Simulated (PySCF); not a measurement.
Compound: C6H16N2Si.
InChI=1S/C6H16N2Si/c1-5-6-8(4)9-7(2)3/h5H,1,6,9H2,2-4H3

Torsions of this conformer, `[CH2:1]=[CH:2][CH2:3][N:4]([CH3:5])[SiH2:6][N:7]([CH3:8])[CH3:9]`: C1–C2–C3–N4 122°, C2–C3–N4–C5 -67°, C3–N4–Si6–N7 -53°, N4–Si6–N7–C8 138°.

The closed-shell ground state was solved at several levels (PySCF, density fitting, gas phase, non-relativistic). Geometry: PBE0-D3(BJ)/def2-SVP, one conformer, isolated molecule.

```tsv
level	basis functions	HOMO (eV)	LUMO (eV)	gap (eV)	dipole (D)
HF/pcSseg-1	240	-9.43	4.15	13.58	0.53
PBE0/pcSseg-1	240	-6.25	0.24	6.49	0.63
```

**Question.** What might CAM-B3LYP/def2-SVPD (312 basis functions) give for the same quantities?

**Answer.** HOMO -7.62 eV, LUMO 1.23 eV, gap 8.85 eV, dipole 0.57 D.

**Question.** Over all these levels, which gives the widest orbital gap and which the narrowest?

**Answer.** HF/pcSseg-1 (Hartree–Fock, all exact exchange) has the widest, 13.58 eV, and PBE0/pcSseg-1 (global hybrid, 25 % exact exchange) the narrowest, 6.49 eV. The two share the basis. From the narrowest to the widest the HOMO moves by -3.18 eV and the LUMO by +3.91 eV. The HOMO need not be the same orbital at Hartree–Fock and at DFT levels.

**Question.** How far do the dipole and the HOMO energy spread over the levels?

**Answer.** The dipole runs from 0.53 to 0.63 D (mean 0.58 D) and the HOMO from -9.43 to -6.25 eV.

Wall-clock times with 25 atoms in the input: HF/pcSseg-1 NMR shielding, 27 s; PBE0/pcSseg-1 NMR shielding, 51 s; TDDFT CAM-B3LYP/def2-SVPD, 6.6 min. They ran on one thread of Arm Neoverse V1. The times give a sense of scale, and aren't a controlled comparison. The hosts were shared, so the times are rough.
